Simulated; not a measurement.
Reactions of `O=CC(F)BF`.

Gas-phase electronic energies from the program, PBE0-D4/def2-TZVP geometries. CCSD(T)/CBS is the MP2 limit (def2-TZVPP, def2-QZVPP) plus CCSD(T) − MP2 in def2-TZVPP, frozen cores. This one scheme is used for every species, atoms too. Functionals use def2-TZVPP. B3LYP here is the variant with VWN-RPA as its local correlation; programs differ in this. Open shells (•) are unrestricted, without spin–orbit coupling. Spin–orbit coupling would lower the free atoms: a little for B, C, F, O. Elements past krypton have def2 core potentials. Bonds to Te are less sure, by a few kJ/mol each and by 10 to 20 or more in all where they break to atoms, as the def2 sets lack core-valence functions. One conformer a species, not always the lowest.

```
                                       reaction  r2SCAN-D4 (kJ/mol)  PBE0-D4 (kJ/mol)  B3LYP-D4 (kJ/mol)  PBE-D4 (kJ/mol)
            `O=CC(F)BF` + NH₃ → `NC=O` + `FBCF`                 -60               -60                -60              -61
     `O=CC(F)BF` → B• + 2 C• + 2 F• + 3 H• + O•                3843              3837               3813             3963
     `O=CC(F)BF` + H₂Te → `O=CC(F)[TeH]` + `BF`                  38                39                 35               32
              `O=CC(F)BF` + H₂ → `FBCF` + `C=O`                 -19               -25                -28              -20
         `O=CC(F)BF` + HCl → `FBC(F)Cl` + `C=O`                  48                48                 45               44
          `O=CC(F)BF` + H₂O → `O=CC(O)F` + `BF`                  41                41                 39               41
`O=CC(F)BF` + `N[SiH3]` → `O=CN[SiH3]` + `FBCF`                 -67               -66                -66              -67
                `O=CC(F)BF` → `O=CBF` + `[CH]F`                 432               430                402              423
                     `O=CC(F)BF` → `FB(F)C1CO1`                -160              -162               -144             -153
```

Problem. Give the CCSD(T)/CBS values in the same order. (An estimate is asked.)

Solution. The program gave: -48, 3799, 31, -30, 46, 43, -59, 397, -159 kJ/mol.

Largest T1 diagnostic: 0.018, for `[CH]F`.

Wall times of runs on species here (2 to 9 atoms): PBE0-D4/def2-TZVPP single point (18 runs), 0.05 to 3 s each; PBE-D4/def2-TZVPP single point (18 runs), 0.1 to 2.7 s each; r2SCAN-D4/def2-TZVPP single point (18 runs), 0.2 to 5.5 s each; CCSD(T)/def2-QZVPP single point (9 runs), 0.15 to 49 s each; PBE0-D4/def2-TZVP relaxation (18 runs), 0.15 to 74 s each; MP2/def2-QZVPP single point (8 runs), 7.5 to 20 s each. They ran on 2 to 4 threads of various AMD EPYC, Arm Neoverse and Intel Xeon processors (where recorded). Some hosts were shared, and the program was a development build.
